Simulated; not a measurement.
Values are calculated unless marked as measured or tabulated.
The flerovium anion Fl- inside a hard spherical wall (all orbitals vanish at R), configuration held at [Rn] 5f14 6d10 7s2 7p3 and not refilled when levels cross. Level of theory: scalar-relativistic Kohn-Sham, r2SCAN, spin-polarised, spherical densities, finite nucleus; open shells are filled with parallel spins first (spin-orbit coupling, left out, can overturn this in heavy ions); meta-GGA in the generalised Kohn-Sham scheme; Fermi nuclear charge, rms radius 6.1 fm (estimated from 0.836 A^(1/3) + 0.57 fm) (a radial shooting solver on a logarithmic mesh with Libxc functionals). Eigenvalues in eV for spin up, with the zero of energy where the potential of the charges vanishes at infinity; a dash marks a level that is unbound or too diffuse for the functional's potential to be trusted. A positive occupied level is held by the wall or, in an anion where self-interaction has pushed it up, behind a barrier. The pressure on the wall is -dE/dV.

R (bohr)	E (hartree)	kinetic (hartree)	e(6p)	e(6d)	e(7s)	e(7p)	e(7d, empty)	e(6f, empty)	pressure (GPa)
20	-49237.3647	66244.534	-73.565	-12.073	-10.855	0.786	2.746	3.255	0.000137
12	-49237.3621	66244.547	-73.274	-11.784	-10.584	1.002	4.863	6.786	0.0249
10	-49237.3561	66244.575	-72.882	-11.398	-10.232	1.298	6.030	8.706	0.130
8	-49237.3322	66244.673	-71.952	-10.488	-9.434	2.059	8.297	11.918	0.841
5	-49237.0016	66246.012	-67.204	-6.046	-5.649	7.414	20.564	23.495	33.8
4	-49236.2633	66249.223	-61.790	-1.195	-0.918	15.253	35.576	33.401	203
3	-49232.6836	66264.431	-46.833	12.858	15.766	41.965	78.957	57.334	2030
2.5	-49225.8459	66291.741	-29.470	31.394	41.854	81.689	134.87	86.153	8370

Time and hardware: 8 timed runs behind this took 0.32 to 0.39 s of wall time each (median 0.35 s), on one thread (processor not recorded).
